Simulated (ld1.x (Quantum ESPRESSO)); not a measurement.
**polonium: PAW pseudisation with PBE, scalar-relativistic reference atom.**

ld1.x (Quantum ESPRESSO) 7.5 was run on this input:

```
&input
   title='Po', zed=84., rel=1, dft='PBE', iswitch=3,
   config='[Xe] 4f14 5d10 5f-2 6s2 6p4',
   nld=4, rlderiv=2.60, eminld=-4.0, emaxld=5.0, deld=0.02
 /
 &inputp
   pseudotype=3, lpaw=.true., tm=.true., lloc=3,
   nlcc=.true., new_core_ps=.true.,
   which_augfun='BG', rmatch_augfun=1.00,
   file_pseudopw='Po.UPF', file_wfcaegen='ae.wfc', file_wfcncgen='nc.wfc', file_beta='beta', file_chi='chi', file_wfcusgen='us.wfc'
 /
7
6S  1  0   2.00   0.00  1.35  1.65  0.0
6S  1  0   0.00   1.60  1.35  1.65  0.0
6P  2  1   4.00   0.00  1.80  2.40  0.0
6P  2  1   0.00   0.95  1.80  2.40  0.0
5D  3  2  10.00   0.00  1.55  1.85  0.0
5D  3  2   0.00  -1.40  1.55  1.85  0.0
5F  4  3  -2.00   0.40  2.15  2.15  0.0
 &test
   configts(1)='5d10 6s2 6p4'
 /
```

Command:

```bash
ld1.x < Po.in > Po.out
```

Output (shortened: banner, matrices, multipoles, cross overlaps and the repeated all-electron block are left out):

```
[... start of the log left out ...]
     WARNING: using Bloechl style augmentation functions is not a good idea, as analytical overlap are not implemented in pwscf: use BESSEL or GAUSS instead.
     [... 1 repeated lines left out ...]
     WARNING: using Bloechl style augmentation functions is not a good idea, as analytical overlap are not implemented in pwscf: use BESSEL or GAUSS instead.
     Gaussians generated with zeta:    30.941406

     Estimated PAW energy = -944.097543 Ryd

     ------------------- End of pseudopotential generation -------------------

     Computing logarithmic derivative in   2.58688

       Warning: n=1, l=0 expected 0 nodes, found 1
       Setting wfc to zero for this iteration
       (This warning will only be printed once per wavefunction)

       Zero norm: self consistency problem; state:  2 (l=  0, j=0.0)

       Warning: n=3, l=2 expected 0 nodes, found 1
       Setting wfc to zero for this iteration
       (This warning will only be printed once per wavefunction)

       Zero norm: self consistency problem; state:  2 (l=  0, j=0.0)
       Zero norm: self consistency problem; state:  2 (l=  0, j=0.0)
       Zero norm: self consistency problem; state:  2 (l=  0, j=0.0)
       Zero norm: self consistency problem; state:  2 (l=  0, j=0.0)
       Zero norm: self consistency problem; state:  1 (l=  2, j=0.0)
       Zero norm: self consistency problem; state:  2 (l=  0, j=0.0)

 %%%%%%%%%%%%%%%%%%%%%%%%%%%%%%%%%%%%%%%%%%%%%%%%%%%%%%%%%%%%%%%%%%%%%%%%%%%%%%
     Error in routine new_paw_hamiltonian (1):
     negative rho
 %%%%%%%%%%%%%%%%%%%%%%%%%%%%%%%%%%%%%%%%%%%%%%%%%%%%%%%%%%%%%%%%%%%%%%%%%%%%%%

     stopping ...
```

The run stopped because the pseudo-density turned negative during the self-consistent test, most likely because a state had been found with a wrong node count and its wave set to zero before.

The run took about 0.76 s on one core of a shared server CPU.
